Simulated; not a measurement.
`[AlH2][CH2][SiH2]CCl` + H₂Te → `ClC[SiH2][TeH]` + `[CH3][AlH2]`  (ligand exchange at the Si–C bond)

Program: an electronic-structure code. Geometries: PBE0-D4/def2-TZVP. ΔE: electronic, gas phase. CCSD(T)/CBS adds triple-zeta CCSD(T) − MP2 to the extrapolated MP2 energy (def2 sets, frozen cores). This one scheme is used for every species. Functionals use def2-TZVPP. B3LYP here is the variant with VWN-RPA as its local correlation; programs differ in this. def2 core potentials past Kr. For Te outer-core shells are correlated without core-valence functions, which leaves a few kJ/mol of doubt a bond. Each species was taken in one conformer, which may not be the lowest.

```
             level  ΔE (kJ/mol)  difference from CCSD(T)/CBS
            PBE-D4        -52.0                         -1.8
           ωB97X-V        -45.1                          5.1
            r2SCAN        -49.7                          0.5
              PBE0        -52.2                         -2.0
             B3LYP        -50.5                         -0.3
     HF/def2-TZVPP        -48.4                          1.8
SCS-MP2/def2-TZVPP        -47.2                          3.0
   CCSD/def2-TZVPP        -42.7                          7.5
CCSD(T)/def2-TZVPP        -42.9                          7.3
SCS-MP2/def2-QZVPP        -51.1                         -0.9
       CCSD(T)/CBS        -50.2                            0
```

Largest T1 diagnostic among the species: 0.010.

CCSD(T)/CBS has its own doubt, a few kJ/mol and more with outer-core shells, so smaller differences from it don't rank the levels.

Wall times of runs on species here (3 to 13 atoms): PBE-D4/def2-TZVPP single point (4 runs), 0.3 to 9.6 s each on 2 to 4 threads; wB97X-V/def2-TZVPP single point (4 runs), 0.75 to 27 s each on 2 to 4 threads; MP2/def2-QZVPP single point (2 runs), 17 to 83 s each on 4 threads; CCSD(T)/def2-QZVPP single point (2 runs), 3 s to 6.2 min each on 2 threads. They ran on AMD EPYC 7571 or Arm Neoverse V1 (where recorded). Some hosts were shared, and the program was a development build.
